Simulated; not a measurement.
Spin states of trigermane, started from a rough parent molecule geometry. Each multiplicity (1, 3) was relaxed separately from this start (or a copy with other small noise):

```xyz
11

Ge     1.9241     0.7222     0.0024
Ge     0.1671    -0.9061    -0.1179
Ge    -2.0378    -0.0294     0.0804
H      3.2996     0.1747    -0.1242
H      1.8046     1.7725    -1.0408
H      1.9436     1.4671     1.2876
H      0.4162    -2.0201     0.9050
H      0.2779    -1.6540    -1.4236
H     -2.4186     0.8185    -1.0522
H     -2.2642     0.7773     1.3415
H     -3.1125    -1.1228     0.1419
```

Charge 0. Energies are electronic, without zero-point terms. Runs at multiplicity 5 are not shown (unconverged, doubtful or too high), so this orders the listed states alone. The multiplicity alone is fixed; the spatial state is the one that the search reached.

Results with PBE0/def2-TZVP (unrestricted):

```
state    ΔE (kcal/mol)  <S²>  point group                                                                     bonding                                                      Hessian
-------  -------------  ----  -----------  --------------------------------------------------------------------------  -----------------------------------------------------------
singlet            0.0  0.00          C2v                                                                  same bonds                                                      minimum
triplet           68.6  2.01           C1  separated Ge2H5 + GeH3 (closest contact Ge···H 3.8 Å), [GeH2][GeH3].[GeH3]  not proven a minimum (small imaginary modes left: 11i cm⁻¹)
```

- singlet: Distances (Å): Ge1–Ge2 2.425, Ge1–H4 1.538, Ge1–H5 1.538, Ge1–H6 1.538, Ge2–Ge3 2.425, Ge2–H7 1.541, Ge2–H8 1.541, Ge3–H9 1.538 (the first ones only); angles (°): Ge2–Ge1–H4 110.8, Ge2–Ge1–H5 110.0, Ge2–Ge1–H6 110.1, H4–Ge1–H5 108.7, H4–Ge1–H6 108.7, H5–Ge1–H6 108.5, Ge1–Ge2–Ge3 111.7, Ge1–Ge2–H7 109.3 (the first ones only).
- triplet: Bonds (Å): Ge1–Ge2 2.420, Ge1–H4 1.541, Ge1–H5 1.536, Ge1–H6 1.536, Ge2–H7 1.543, Ge2–H8 1.543, Ge3–H9 1.539, Ge3–H10 1.539 (the first ones only); angles (°): Ge2–Ge1–H4 111.9, Ge2–Ge1–H5 109.2, Ge2–Ge1–H6 109.3, H4–Ge1–H5 108.7, H4–Ge1–H6 108.7, H5–Ge1–H6 109.0, Ge1–Ge2–H7 113.6, Ge1–Ge2–H8 113.6 (the first ones only); closest contact between the pieces: Ge2···H9 3.84.

triplet: Which piece holds the spin is not read from the run.
triplet: Distances between the pieces and their soft modes are only loosely converged.
